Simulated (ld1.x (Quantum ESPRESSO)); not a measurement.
## Building the PAW potential for Pt (PBE, fully relativistic).

The input file (ld1.x (Quantum ESPRESSO) 7.5):

```
&input
   title='Pt', zed=78., rel=2, dft='PBE', iswitch=3,
   config='[Xe] 4f14 5d9 6s0 6p0', rel_dist='average',
   nld=7, rlderiv=2.15, eminld=-10.0, emaxld=5.0, deld=0.04
 /
 &inputp
   pseudotype=3, lpaw=.true., tm=.true., lloc=-2, rcloc=1.90,
   nlcc=.false.,
   which_augfun='PSQ', rmatch_augfun_nc=.true.,
   file_pseudopw='Pt.UPF', file_wfcaegen='ae.wfc', file_wfcncgen='nc.wfc', file_beta='beta', file_chi='chi', file_wfcusgen='us.wfc'
 /
8
5S  1  0   2.00   0.00  1.55  1.95  0.0
6S  2  0   0.00   0.00  1.55  1.95  0.0
5P  2  1   6.00   0.00  1.60  1.75  0.0
6P  3  1   0.00   0.00  1.60  1.75  0.0
5D  3  2   9.00   0.00  1.60  1.85  0.0
5D  3  2   0.00  -0.50  1.60  1.85  0.0
4F  4  3  14.00   0.00  0.75  1.05  0.0
4F  4  3   0.00  -2.95  0.75  1.05  0.0
 &test
   configts(1)='4f14 5s2 5p6 5d9 6s0 6p0'
 /
```

Command:

```bash
ld1.x < Pt.in > Pt.out
```

Resulting log (shortened: banner, matrices, multipoles, cross overlaps and the repeated all-electron block are left out):

```
[... start of the log left out ...]
     Speed at rcutus      0.383 a.u.,  v/c =  0.002792,  (v/c)^2 =  0.00000780

     Wfc 5D LC norm =  0.99979730 SC norm =  0.00020264 missing  0.00000006
     Speed at rcutus      0.879 a.u.,  v/c =  0.006415,  (v/c)^2 =  0.00004115

     Wfc 5D LC norm =  0.99981339 SC norm =  0.00018078 missing  0.00000583
     Speed at rcutus      0.923 a.u.,  v/c =  0.006732,  (v/c)^2 =  0.00004532

     Wfc 4F LC norm =  0.99873310 SC norm =  0.00126690 missing  0.00000000
     Speed at rcutus      0.956 a.u.,  v/c =  0.006973,  (v/c)^2 =  0.00004862

     Wfc 4F LC norm =  0.99875949 SC norm =  0.00124050 missing  0.00000001
     Speed at rcutus      1.008 a.u.,  v/c =  0.007353,  (v/c)^2 =  0.00005407
      Wfc-us  5S rcutus= 1.951  Estimated cut-off energy=    15.50 Ry
      Wfc-us  6S rcutus= 1.951  Estimated cut-off energy=    31.50 Ry
      Wfc-us  5P rcutus= 1.765  Estimated cut-off energy=    28.00 Ry
      Wfc-us  5P rcutus= 1.765  Estimated cut-off energy=    27.46 Ry
      Wfc-us  6P rcutus= 1.765  Estimated cut-off energy=    52.18 Ry
      Wfc-us  6P rcutus= 1.765  Estimated cut-off energy=    50.47 Ry
      Wfc-us  5D rcutus= 1.856  Estimated cut-off energy=    33.70 Ry
      Wfc-us  5D rcutus= 1.856  Estimated cut-off energy=    33.55 Ry
      Wfc-us  5D rcutus= 1.856  Estimated cut-off energy=    36.62 Ry
      Wfc-us  5D rcutus= 1.856  Estimated cut-off energy=    35.64 Ry
      Wfc-us  4F rcutus= 1.044  Estimated cut-off energy=   150.21 Ry
      Wfc-us  4F rcutus= 1.044  Estimated cut-off energy=   150.01 Ry
      Wfc-us  4F rcutus= 1.044  Estimated cut-off energy=   245.66 Ry
      Wfc-us  4F rcutus= 1.044  Estimated cut-off energy=   243.37 Ry

     Required augmentation: PSQ   radius:    1.950000

 %%%%%%%%%%%%%%%%%%%%%%%%%%%%%%%%%%%%%%%%%%%%%%%%%%%%%%%%%%%%%%%%%%%%%%%%%%%%%%
     Error in routine find_q (1):
     problem finding q
 %%%%%%%%%%%%%%%%%%%%%%%%%%%%%%%%%%%%%%%%%%%%%%%%%%%%%%%%%%%%%%%%%%%%%%%%%%%%%%

     stopping ...
```

The run stopped because no Bessel wave vectors were found for the pseudised augmentation function at its matching radius.

The run took about 0.96 s on one core of a shared server CPU.
